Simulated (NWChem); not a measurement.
System: AlH$_{2}$SClF$_{2}$; SMILES of its parts S.[F][Al]([F])[Cl]

```xyz
7

Al     0.6043     0.2662    -0.0132
F      1.4239     0.0890    -1.4427
F      1.4280    -0.1186     1.3754
Cl    -0.8928     1.7553     0.1283
S     -0.8305    -1.7801    -0.1929
H      0.1230    -2.7067     0.0437
H     -1.3046    -1.8120     1.0702
```
Atoms are numbered in this order, from 1.

Coordinates come from a B3LYP/6-31G* (spherical d) optimisation.

**Question.** Give the principal values of the shielding tensors (ppm) of Al1, F2, F3, Cl4, S5 from KT2/pcSseg-1, GIAO (NWChem), with their diamagnetic and paramagnetic parts as GIAO splits them.

**Answer.** 
```
atom    σ11    σ22     σ33  isotropic  diamagnetic  paramagnetic
----  -----  -----  ------  ---------  -----------  ------------
Al1   421.6  521.3   532.3      491.7        797.5        -305.7
F2    277.7  288.5   406.0      324.1        470.8        -146.8
F3    271.5  276.3   397.0      314.9        471.2        -156.2
Cl4   895.2  911.9  1079.5      962.2       1150.7        -188.5
S5    593.4  649.8   781.2      674.8       1058.4        -383.6
```
